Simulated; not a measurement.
Consider the ligand exchange at the Al–C bond: `F[CH](F)[AlH][SiH3]` + `[AlH2][SH]` → `[AlH2][S][AlH][SiH3]` + difluoromethane.

Computed with an electronic-structure code on PBE0-D4/def2-TZVP structures; ΔE is electronic, products minus reactants. CBS: MP2 limit from def2 TZ/QZ plus the TZ coupled-cluster correction, frozen cores. This one scheme is used for every species. One conformer a species, not always the lowest. Close contacts that the SMILES don't draw, and that count in the energies: Al···F 1.99 Å in `F[CH](F)[AlH][SiH3]`; H···Al 2.01 Å in `[AlH2][S][AlH][SiH3]`.

| species | CCSD(T)/CBS(def2) energy (Eh) |
| --- | --- |
| `F[CH](F)[AlH][SiH3]` | -771.69568 |
| `[AlH2][SH]` | -641.61836 |
| `[AlH2][S][AlH][SiH3]` | -1174.55075 |
| `FCF` | -238.82660 |

Task: Work out ΔE.

Result: ΔE = (-1174.55075) + (-238.82660) − (-771.69568) − (-641.61836) = -0.06331 Eh = -166.2 kJ/mol.

Largest T1 diagnostic among the species: 0.014.

The D4 term adds −11.1 kJ/mol with B3LYP and −5.8 kJ/mol with PBE0; it sums over pairs of atoms, weighted by their polarisabilities, and B3LYP, whose exchange is more repulsive, gets the larger term. From PBE to PBE0 (25 % exact exchange), in def2-TZVPP and without D4, ΔE moves by −14.6 kJ/mol.

B3LYP here is the variant with VWN-RPA as its local correlation; programs differ in this.

Wall times of runs on species here (5 to 10 atoms): PBE0-D4/def2-TZVPP single point (4 runs), 0.45 to 8.5 s each; CCSD(T)/def2-TZVPP single point (4 runs), 2.5 s to 10 min each. They ran on 2 to 4 threads of AMD EPYC 7R13 or Arm Neoverse V1 (where recorded). Some hosts were shared with other jobs. The program was a development build.
